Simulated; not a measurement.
Gas-phase electronic energies from the program, PBE0-D4/def2-TZVP geometries. CCSD(T)/CBS is the MP2 limit (def2-TZVPP, def2-QZVPP) plus CCSD(T) − MP2 in def2-TZVPP, frozen cores. This one scheme is used for every species. DFT in def2-TZVPP. Elements past krypton have def2 core potentials. For Ge, Te outer-core shells are correlated without core-valence functions, which leaves a few kJ/mol of doubt a bond. Scalar relativity is left out up to krypton. One conformer a species, not always the lowest.

Reaction (formal exchange of groups at a Te–C bond): `NC#C[TeH]` + `C=[CH][GeH3]` → `C=[C]([GeH3])[TeH]` + `C#CN`

CCSD(T)/CBS gives +0.8 kcal/mol.

(1) Another level gave +3.7 kcal/mol. Which?
A. HF/def2-TZVPP
B. MP2/def2-TZVPP
C. PBE/def2-TZVPP
D. CCSD/def2-TZVPP

Largest T1 diagnostic among the species: 0.013.

## Answers

(1) C. PBE 3.7, CCSD/def2-TZVPP 2.3, MP2/def2-TZVPP 0.5, HF/def2-TZVPP 5.2 kcal/mol.

The D4 term adds −2.0 kcal/mol with B3LYP and −1.1 kcal/mol with PBE0; it sums over pairs of atoms, weighted by their polarisabilities, and B3LYP, whose exchange is more repulsive, gets the larger term. In def2-TZVPP, CCSD(T) changes the Hartree–Fock value by −3.5 kcal/mol (the triples alone add −0.6 kcal/mol) and MP2 changes it by −4.7 kcal/mol.

B3LYP here is the variant with VWN-RPA as its local correlation; programs differ in this.

CCSD(T)/CBS has its own doubt, a few kJ/mol and more with outer-core shells, so smaller differences from it don't rank the levels.

Wall-clock times of runs on species here (6 to 10 atoms): PBE0-D4/def2-TZVPP single point (4 runs), 0.6 to 4 s each on 2 to 4 threads; PBE0-D4/def2-TZVP relaxation (4 runs), 4.1 to 90 s each on 2 to 4 threads; CCSD(T)/def2-TZVPP single point (4 runs), 3.3 s to 5.1 min each on 2 to 4 threads; CCSD(T)/def2-QZVPP single point, 2.9 min on 2 threads. The processor was Arm Neoverse V1 (where recorded). Some hosts were shared, so the times are rough. The program was a development build.
